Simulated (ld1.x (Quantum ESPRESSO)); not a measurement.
**Pseudopotential generation for tellurium: TM, LDA (PZ), scalar-relativistic.**

```
Element                 : Te
Generator               : ld1.x (Quantum ESPRESSO) 7.5
Type                    : norm-conserving Troullier–Martins (Kleinman–Bylander form)
Functional              : LDA (PZ)
Relativity              : scalar-relativistic
Frozen core             : [Kr]
Valence charge          : 16
Reference configuration : 4d10 5s2 5p4
Partial waves           : 5s (bound): rc 1.65 bohr; 5p (bound): rc 1.80 bohr; 4d (bound): rc 0.35 bohr
Local potential         : the d channel
Core correction         : Bessel-smoothed model core, default radius (core density twice the valence density)
```

Does the generator finish with these settings?

No. ld1.x (Quantum ESPRESSO) 7.5 stopped with "run_pseudo: Errors in PS-KS equation": the pseudo-atom solver did not find the valence states with the expected number of nodes, which is the usual sign of a ghost state. The 4d radius of 0.35 bohr lies inside the outermost node of the all-electron wave at 0.36 bohr. Before that it printed "Warning: n=3, l=2 expected 0 nodes, found 2".

The run behind this lasted 1 s of wall time on one thread (processor not recorded).
